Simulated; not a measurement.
Input:

Input:
```yaml
crystal:
  periodic: [false, false, false]
  atoms:
    - {symbol: W, position_ang: [-0.00000000, -0.00000000, -0.12789373]}
    - {symbol: C, position_ang: [0.00000000, 0.00000000, 1.57735606]}
basis:
  gaussian:
    orbitals: def2-TZVP
magnetization: {spin_polarized: true, initial_magnetization: 2}
correlation: {method: mp2, electrons: outside_noble_gas}
relax: {f_tol: 0.003, max_steps: 100}
```

Which total energy does the run end on?

-104.31346 Eh (MP2/def2-TZVP). The basis has 71 functions.

The spin state was set by rule; other spins were not relaxed.

The determinant is spin-contaminated: <S^2> is 3.59 against 2.00 for a pure state.
